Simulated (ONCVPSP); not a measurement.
**Building the ONCV potential for I (PBEsol, scalar-relativistic).**

The input file (ONCVPSP 4.0.1):

```
# ATOM AND REFERENCE CONFIGURATION
# atsym  z   nc   nv     iexc    psfile
  I 53.00    8    3  -116133      upf
#
#   n    l    f
    1    0    2.00
    2    0    2.00
    2    1    6.00
    3    0    2.00
    3    1    6.00
    3    2   10.00
    4    0    2.00
    4    1    6.00
    4    2   10.00
    5    0    2.00
    5    1    5.00
#
# PSEUDOPOTENTIAL AND OPTIMIZATION
# lmax
    2
#
#   l,   rc,      ep,       ncon, nbas, qcut
    0    1.35    0.00    4    8    6.20
    1    1.95    0.00    4    8    4.90
    2    1.00    0.00    3    6    9.20
#
# LOCAL POTENTIAL
# lloc, lpopt,  rc(5),   dvloc0
    2    5    1.00    0.00
#
# VANDERBILT-KLEINMAN-BYLANDER PROJECTORs
# l, nproj, debl
    0    2    3.90
    1    1    3.00
    2    0    0.60
#
# MODEL CORE CHARGE
# icmod, fcfact, rcfact
    1    0.20    0.00
#
# LOG DERIVATIVE ANALYSIS
# epsh1, epsh2, depsh
   -3.00    5.00    0.02
#
# OUTPUT GRID
# rlmax, drl
    6.00    0.01
#
# TEST CONFIGURATIONS
# ncnf
    4
# nvcnf
#   n    l    f
    3
    4    2   10.00
    5    0    2.00
    5    1    4.00
#
    3
    4    2   10.00
    5    0    2.00
    5    1    3.00
#
    3
    4    2   10.00
    5    0    2.00
    5    1    2.00
#
    3
    4    2   10.00
    5    0    2.00
    5    1    1.00
#
```

Command:

```bash
oncvpsp.x < I.dat > I.out
```

Resulting log (shortened: citation, most of the input echo, consistency checks and plot data are left out):

```
ONCVPSP  (Optimized Norm-Conservinng Vanderbilt PSeudopotential)
scalar-relativistic version 4.0.1

#   n    l    f        energy (Ha)
    1    0    2.00    -1.2115762E+03
    2    0    2.00    -1.8720166E+02
    2    1    6.00    -1.6804546E+02
    3    0    2.00    -3.7774001E+01
    3    1    6.00    -3.1567419E+01
    3    2   10.00    -2.2266573E+01
    4    0    2.00    -6.6270152E+00
    4    1    6.00    -4.6810755E+00
    4    2   10.00    -1.8451748E+00
    5    0    2.00    -6.4122055E-01
    5    1    5.00    -2.6083573E-01

Reference configufation results
  iterations    25
  all-electron total energy (Ha)   -7.11342622D+03

Begin loop to  construct optimized pseudo wave functions
and semi-local pseudopoentials for all angular momenta

   Wellstate for l =  0  n =  7
     eigenvalue =   3.2588
     asymptotic potential =   3.7588
     half-point radius =  3.0479

Calculating optimized projector #   1

 for l=   0

    Fraction of norm inside rc  0.156624
    Optimizing pswf for qcut=   6.19 a_B^-1,  ecut=  19.14 Ha

optimize: ERROR ps0norm > uunorm, code will stop
```

The run stopped because the continuity conditions at rc already need more norm inside rc than the all-electron wave has, so norm conservation cannot be met.

The run took about 0.37 s on one core of a shared server CPU.
